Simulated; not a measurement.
Input for the program:
Input:
```yaml
crystal:
  periodic: [false, false, false]
  atoms:
    - {symbol: I, position_ang: [2.69206265, -1.28559810, -0.11749383]}
    - {symbol: Si, position_ang: [0.11947029, -0.02446008, 0.39086660]}
    - {symbol: I, position_ang: [-1.35336117, -1.64299540, -0.89741311]}
    - {symbol: I, position_ang: [-1.71857380, 0.98771374, 2.10451762]}
    - {symbol: I, position_ang: [0.34831413, 1.94734091, -1.19285845]}
basis:
  gaussian:
    orbitals: def2-SVP
hamiltonian:
  xc: pbe
total_charge: -1
magnetization: {spin_polarized: true, initial_magnetization: 1}
```

Task: What does this run give for the total energy, number of basis functions, <S^2>?

Result: 
The total energy is -1480.2313 Eh and the number of basis functions is 122. The <S^2> is 0.752.

A gas-phase anion may not be bound at this level; its values then depend on the basis.
